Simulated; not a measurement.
CH6BrNOSi (`NC[SiH](O)Br`). Charge 0, multiplicity 1. The structure was optimised at the PBE0-D4/def2-TZVP level. It is one conformer, not always the lowest.

```xyz
11

N     0.451    1.521   -0.796
C     0.963    0.189   -0.482
Si   -0.185   -0.859    0.559
O    -1.591   -0.959   -0.278
Br   -0.554    0.194    2.499
H     0.300    2.047    0.058
H    -0.451    1.448   -1.252
H     1.932    0.281    0.019
H     1.166   -0.346   -1.417
H     0.331   -2.202    0.928
H    -2.363   -1.315    0.162
```

**Question.** What is the dipole moment at PBE/def2-TZVPP? (An estimate is asked.)

**Answer.** Computed: 1.43 D, with components (-0.88, -1.09, -0.28) D in this frame, pointing from negative to positive charge.

**Question.** And with r2SCAN, B3LYP, ωB97M-V? (Best estimate.)

**Answer.** The calculation gave: r2SCAN 1.50 D, B3LYP 1.55 D, ωB97M-V 1.61 D.

**Question.** Give the Mulliken charges with PBE, ωB97M-V, B3LYP in def2-TZVPP. (Estimate.)

**Answer.** The calculation gave: 
| atom | PBE | ωB97M-V | B3LYP |
| --- | --- | --- | --- |
| N1 | -0.31 | -0.28 | -0.32 |
| C2 | -0.15 | -0.22 | -0.14 |
| Si3 | 0.46 | 0.49 | 0.56 |
| O4 | -0.35 | -0.37 | -0.39 |
| Br5 | -0.25 | -0.24 | -0.27 |
| H6 | 0.14 | 0.12 | 0.13 |
| H7 | 0.15 | 0.12 | 0.14 |
| H8 | 0.10 | 0.12 | 0.10 |
| H9 | 0.10 | 0.12 | 0.10 |
| H10 | -0.09 | -0.04 | -0.09 |
| H11 | 0.19 | 0.18 | 0.19 |

B3LYP here is the variant with VWN-RPA as its local correlation; programs differ in this.

Wall times of runs on this molecule (11 atoms): PBE0-D4/def2-TZVPP single point, 6.5 s on 2 threads; PBE0-D4/def2-TZVP relaxation, 15 s on one NVIDIA H100 GPU, with 2 threads; wB97M-V/def2-TZVPP single point, 20 s on 2 threads. The processor was AMD EPYC 7R13. The hosts and some GPUs were shared with other jobs. The program was a development build.
